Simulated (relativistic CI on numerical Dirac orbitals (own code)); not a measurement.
Level scheme of Ra32+

Method of calculation: Dirac-Coulomb-Breit CI, separate exchange-only KLI orbitals for each configuration, model QED (radiative potential, 1s self-energy scaled to tabulated hydrogen-like ionisation energies), unscaled Slater integrals (own radial code, finite nucleus).

CI space (outside the closed core [Ar] 3d10): 4s2 4p6 4d10 4f10, 4s2 4p6 4d10 4f9 5s, 4s2 4p6 4d9 4f11, 4s2 4p6 4d10 4f8 5s2, 4s2 4p6 4d10 4f9 5p, 4s2 4p6 4d8 4f12, 4s2 4p6 4d10 4f8 5s 5p, 4s2 4p5 4d10 4f11, 4s2 4p6 4d9 4f10 5s, 4s 4p6 4d10 4f11, 4s2 4p4 4d10 4f12, 4s2 4p6 4d10 4f9 6s, 4p6 4d10 4f12, 4s 4p6 4d9 4f12, 4s 4p5 4d10 4f12. Levels of other configurations are missing.

The lowest level is 4s2 4p6 4d10 4f10 5I_8, with 67 % of that term; Hund's rules for 4s2 4p6 4d10 4f10 give 5I with J = 8, in agreement.

```
No.      Configuration  Term   J  E (cm⁻¹)   %  jj configuration (%)
  1  4s2 4p6 4d10 4f10    5I   8       0.0  67          4f7/2^4 (88)
  2  4s2 4p6 4d10 4f10    3G   5   42240.2  46          4f7/2^4 (92)
  3  4s2 4p6 4d10 4f10    3D   2   49830.4  30          4f7/2^4 (97)
  4  4s2 4p6 4d10 4f10    3H   6   60739.1  45          4f7/2^4 (70)
  5  4s2 4p6 4d10 4f10    5I   7   62413.0  84  4f5/2^5 4f7/2^5 (92)
  6  4s2 4p6 4d10 4f10    3F   4   74639.1  44          4f7/2^4 (80)
  7  4s2 4p6 4d10 4f10    3F   4   81764.8  31          4f7/2^4 (78)
  8  4s2 4p6 4d10 4f10    3K   8   93093.1  29  4f5/2^5 4f7/2^5 (81)
  9  4s2 4p6 4d10 4f10    5I   5   98596.9  33  4f5/2^5 4f7/2^5 (86)
 10  4s2 4p6 4d10 4f10    5S   2  101256.5  33  4f5/2^5 4f7/2^5 (49)
 11  4s2 4p6 4d10 4f10    3G   4  105353.0  34  4f5/2^5 4f7/2^5 (90)
 12  4s2 4p6 4d10 4f10    5G   6  106021.2  55  4f5/2^5 4f7/2^5 (69)
 13  4s2 4p6 4d10 4f10    5F   3  111792.8  54  4f5/2^5 4f7/2^5 (94)
 14  4s2 4p6 4d10 4f10    3D   1  113242.5  50  4f5/2^5 4f7/2^5 (97)
 15  4s2 4p6 4d10 4f10    3F   2  120341.4  43  4f5/2^5 4f7/2^5 (73)
 16  4s2 4p6 4d10 4f10    3L   9  120564.0  82  4f5/2^5 4f7/2^5 (99)
 17  4s2 4p6 4d10 4f10    5G   5  121597.3  44  4f5/2^5 4f7/2^5 (81)
 18  4s2 4p6 4d10 4f10    3K   7  128697.6  40  4f5/2^5 4f7/2^5 (84)
 19  4s2 4p6 4d10 4f10    5D   4  134069.4  28  4f5/2^5 4f7/2^5 (68)
 20  4s2 4p6 4d10 4f10    3F   3  135547.9  39  4f5/2^5 4f7/2^5 (93)
 21  4s2 4p6 4d10 4f10    3M  10  140927.3  90  4f5/2^5 4f7/2^5 (94)
 22  4s2 4p6 4d10 4f10    3H   6  145674.3  34  4f5/2^5 4f7/2^5 (63)
 23  4s2 4p6 4d10 4f10    1H   5  153061.4  26  4f5/2^5 4f7/2^5 (73)
 24  4s2 4p6 4d10 4f10    3H   6  153810.5  32  4f5/2^4 4f7/2^6 (54)
 25  4s2 4p6 4d10 4f10    5D   3  155103.2  35  4f5/2^5 4f7/2^5 (86)
 26  4s2 4p6 4d10 4f10    3P   0  156257.5  65          4f7/2^4 (51)
 27  4s2 4p6 4d10 4f10    5F   2  164452.7  31  4f5/2^5 4f7/2^5 (51)
 28  4s2 4p6 4d10 4f10    1G   4  165028.8  36  4f5/2^5 4f7/2^5 (85)
 29  4s2 4p6 4d10 4f10    1L   8  165852.9  43  4f5/2^5 4f7/2^5 (71)
 30  4s2 4p6 4d10 4f10    3I   6  167514.5  38  4f5/2^5 4f7/2^5 (68)
 31  4s2 4p6 4d10 4f10    3G   5  169304.5  28  4f5/2^4 4f7/2^6 (68)
 32  4s2 4p6 4d10 4f10    3P   1  174897.4  61  4f5/2^5 4f7/2^5 (53)
 33  4s2 4p6 4d10 4f10    1K   7  175322.8  41  4f5/2^5 4f7/2^5 (55)
 34  4s2 4p6 4d10 4f10    3G   3  179546.1  40  4f5/2^4 4f7/2^6 (70)
 35  4s2 4p6 4d10 4f10    1G   4  180122.1  26  4f5/2^4 4f7/2^6 (63)
 36  4s2 4p6 4d10 4f10    5F   2  180843.7  29  4f5/2^4 4f7/2^6 (64)
 37  4s2 4p6 4d10 4f10    3F   2  182419.8  44  4f5/2^5 4f7/2^5 (48)
 38  4s2 4p6 4d10 4f10    3K   8  183601.8  34  4f5/2^4 4f7/2^6 (91)
 39  4s2 4p6 4d10 4f10    3G   4  192603.5  27  4f5/2^5 4f7/2^5 (47)
 40  4s2 4p6 4d10 4f10    3I   7  193252.2  43  4f5/2^4 4f7/2^6 (62)
 41  4s2 4p6 4d10 4f10    5G   2  195780.1  26  4f5/2^4 4f7/2^6 (88)
 42  4s2 4p6 4d10 4f10    5G   4  196370.7  61  4f5/2^4 4f7/2^6 (92)
 43  4s2 4p6 4d10 4f10    3G   3  197622.7  32  4f5/2^5 4f7/2^5 (53)
 44  4s2 4p6 4d10 4f10    5D   1  197943.6  51  4f5/2^4 4f7/2^6 (56)
 45  4s2 4p6 4d10 4f10    3H   5  202221.3  54  4f5/2^5 4f7/2^5 (80)
```

Energies count from the lowest computed level. Filled j subshells are mostly left out of the jj labels.

The mean weight of the leading LS term, summed over parents, in these 45 levels is 43 %, and that of the leading jj configuration (from the same eigenvectors) 74 %, so jj coupling describes them better and the LS labels are nominal.

At this charge energies of transitions that change n are usually good to better than 1 %, and those within a shell (Δn = 0) to a few per cent. Terms inside the open d or f shell come out 10 to 20 % too wide with unscaled integrals.

LS names give the leading component of a level, which can be under half, so a name can repeat, a term be missing and a line seem to break the LS rules.

The calculation behind this took 23 s of wall time on one thread (processor not recorded).
